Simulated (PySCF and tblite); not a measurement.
Results of a calculation; reference values are marked as such.
System: C2H8BNO, numbered as in [CH3:1][NH:2][BH:3][O:4][CH3:5].

Level: PBE0/pcSseg-1 + D3(BJ) on PBE0-D3(BJ)/def2-SVP stationary points, with GFN2-xTB thermal terms. Rate constants are transition-state-theory values, counting equivalent paths, without tunnelling. Programs: tblite and PySCF.

Estimate the barrier and the room-temperature rate of the rotation about the B3–O4 bond (torsion N2–B3–O4–C5 from 0° to 180°, rising).

The electronic barrier is 7.6 kcal/mol and ΔG‡(298 K) 6.9 kcal/mol, over a C1 saddle with an imaginary mode of 240i cm⁻¹ (GFN2-xTB). With 2 equivalent paths, k is 1.1×10⁸ s⁻¹, a mean lifetime of the start of 9.2 ns against this motion. The end lies 1.4 kcal/mol below the start in free energy.

Cost: the calculation behind this (13 atoms in its input) took 2.2 min (wall time) on one thread of AMD EPYC 7B13, with a peak memory of 0.6 GiB. The host was shared, so the time is rough.
